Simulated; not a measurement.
All-electron atom: the sulfur ion S4+ in [He] 2s2 2p5 3s2 4s1 (not the ground configuration). Method: Dirac Kohn-Sham, PBE, spin-unpolarised, spherical densities, point nucleus; open shells are shared between the two j in proportion to 2j + 1; computed with a radial shooting solver on a logarithmic mesh with Libxc functionals.

Normalised radial functions P(r) = r R(r) (large component), r in bohr:

r           2s1/2    3s1/2    4s1/2
0.00669    0.2158   0.0847   0.0439
0.007604   0.2414   0.0948   0.0491
0.008642   0.2694   0.1058   0.0548
0.009822   0.3000   0.1178   0.0611
0.01116    0.3332   0.1308   0.0678
0.01259    0.3665   0.1438   0.0746
0.01431    0.4043   0.1587   0.0822
0.01626    0.4441   0.1742   0.0903
0.01848    0.4855   0.1904   0.0987
0.021      0.5278   0.2070   0.1073
0.02387    0.5701   0.2234   0.1158
0.02713    0.6110   0.2393   0.1240
0.03059    0.6468   0.2531   0.1311
0.03477    0.6803   0.2660   0.1378
0.03951    0.7067   0.2759   0.1428
0.04491    0.7230   0.2817   0.1458
0.05104    0.7259   0.2820   0.1459
0.05801    0.7120   0.2755   0.1424
0.06593    0.6773   0.2605   0.1345
0.07434    0.6226   0.2374   0.1223
0.08449    0.5372   0.2017   0.1037
0.09603    0.4214   0.1538   0.0785
0.1091     0.2736   0.0930   0.0468
0.124      0.0945   0.0198   0.0085
0.141     -0.1133  -0.0643  -0.0353
0.1602    -0.3437  -0.1563  -0.0831
0.1807    -0.5722  -0.2456  -0.1293
0.2053    -0.8178  -0.3380  -0.1767
0.2334    -1.0506  -0.4198  -0.2181
0.2652    -1.2538  -0.4816  -0.2481
0.3015    -1.4108  -0.5135  -0.2616
0.3426    -1.5071  -0.5064  -0.2534
0.3894    -1.5331  -0.4530  -0.2198
0.4391    -1.4909  -0.3578  -0.1636
0.499     -1.3797  -0.2092  -0.0788
0.5672    -1.2125  -0.0193   0.0265
0.6446    -1.0087   0.1985   0.1429
0.7326    -0.7909   0.4250   0.2565
0.8327    -0.5812   0.6371   0.3503
0.9464    -0.3980   0.8114   0.4063
1.067     -0.2601   0.9222   0.4098
1.213     -0.1519   0.9695   0.3499
1.378     -0.0803   0.9381   0.2220
1.567     -0.0380   0.8369   0.0374
1.78      -0.0158   0.6879  -0.1791
2.024     -0.0057   0.5192  -0.3934
2.3       -0.0018   0.3583  -0.5697
2.593     -0.0005   0.2325  -0.6741
2.947     -0.0001   0.1323  -0.7002
3.35      0.0000   0.0664  -0.6374
3.807     0.0000   0.0290  -0.5124
4.327     0.0000   0.0109  -0.3647
4.918     0.0000   0.0034  -0.2281
5.589     0.0000   0.0009  -0.1235
6.302     0.0000   0.0002  -0.0602
7.163     0.0000   0.0000  -0.0236
8.141     0.0000   0.0000  -0.0076
9.252     0.0000   0.0000  -0.0020

2s1/2: eigenvalue -303.87 eV, 1 radial node at r = 0.132 bohr, <r> = 0.466 bohr, 90 % of the charge inside 0.726 bohr. 3s1/2: eigenvalue -76.793 eV, 2 radial nodes at r = 0.128, 0.574 bohr, <r> = 1.36 bohr, 90 % of the charge inside 2.01 bohr. 4s1/2: eigenvalue -31.815 eV, 3 radial nodes at r = 0.127, 0.550, 1.60 bohr, <r> = 2.96 bohr, 90 % of the charge inside 4.19 bohr.

Cost: the run behind this took 0.07 s (wall time) on one thread of Intel Xeon Platinum 8375C. The host was shared with other jobs.
